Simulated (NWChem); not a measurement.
|  | SMILES | formula | geometry optimised at |
|---|---|---|---|
| A | C[Si]S | CH4SSi, singlet | B3LYP/6-31G* (spherical d) |
| B | [F][Sn][F] | SnF2, singlet | PBE0/def2-SVP |
| C | C[Si@H](F)CF | C2H6F2Si | PBE0/def2-SVP |
| D | [SiH]Br | SiHBr, singlet | PBE-D3(BJ)/def2-SVP |

**Question.** Rank by lowest singlet excitation energy, lowest first, as NWChem gives it at PBE/def2-SVP, TDA; def2 core potentials past Kr. Flexible species stand in one conformer each, which need not be the lowest.

**Answer.** D (2.46 eV), A (3.29 eV), B (4.56 eV), C (7.13 eV)
